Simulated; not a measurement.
## Reading a saddle point

A first-order saddle point of C₂H₉ClSi, closed shell, PBE0-D4/def2-TZVP, with one imaginary mode of 505i cm⁻¹:

```xyz
13
angstrom
Si -0.0342 -0.7797 0.0500
C 0.4158 0.8420 1.3868
H -0.9521 -1.7580 0.6568
H 1.3349 -1.2615 0.4263
C 0.0512 -0.4364 -1.7694
H -0.6777 0.7381 0.8021
Cl -2.2513 0.6396 -0.0030
H 0.6432 0.1866 2.2251
H 1.3086 1.1386 0.8397
H -0.0499 1.7514 1.7862
H 0.2764 0.6194 -1.9385
H -0.9087 -0.6414 -2.2412
H 0.8440 -1.0387 -2.2209
```

Computed with an electronic-structure code (basis: def2-TZVPP and def2-QZVPP); correlated methods freeze the cores. Extrapolation: Hartree–Fock as exp(−7.88 √X), correlation as X^−2.97.

(1) Which contacts change along the imaginary mode, and what lies on either side? (A judgement: the text doesn't fix the answer.)

(2) Which side is lower, and how far does the saddle lie above each? (To be estimated.)

T1 diagnostic: at most 0.011.

Results:

(1) Computed: The step is C₂H₈Si (C[SiH2]C) + HCl → CH₅ClSi ([CH3][SiH2][Cl]) + CH₄, with the molecules in contact on both sides. Shortening one way: Si1–Cl7, C2–H6; lengthening the same way: Si1–C2, H6–Cl7.
```json
{"pair": "Si1–Cl7", "one side (Å)": "3.87", "saddle (Å)": "2.63", "other side (Å)": "2.06"}
{"pair": "C2–H6", "one side (Å)": "3.35", "saddle (Å)": "1.24", "other side (Å)": "1.09"}
{"pair": "Si1–C2", "one side (Å)": "1.87", "saddle (Å)": "2.15", "other side (Å)": "4.05"}
{"pair": "H6–Cl7", "one side (Å)": "1.29", "saddle (Å)": "1.77", "other side (Å)": "3.22"}
```

(2) The calculation gives: The side with Si1–Cl7, C2–H6 short is lower by 104.3 kJ/mol; the saddle lies 273.9 kJ/mol above it and 169.6 kJ/mol above the other (CCSD(T) at an estimated basis limit (MP2 extrapolated from triple and quadruple zeta, plus CCSD(T) − MP2 in triple zeta); electronic energies).

Labels in which every atom is bracketed show which atoms are joined, not bond orders.

For scale, one of the runs: CCSD(T)/def2-TZVPP, 272 basis functions, launched by `dft run in.yaml --threads 8 --pin off --events-out ev --progress --plain --max-ram 19148MiB`. Hardware: 8 CPU threads of an Arm Neoverse V2, shared host. Wall time 86 s; peak host memory 6.9 GiB.
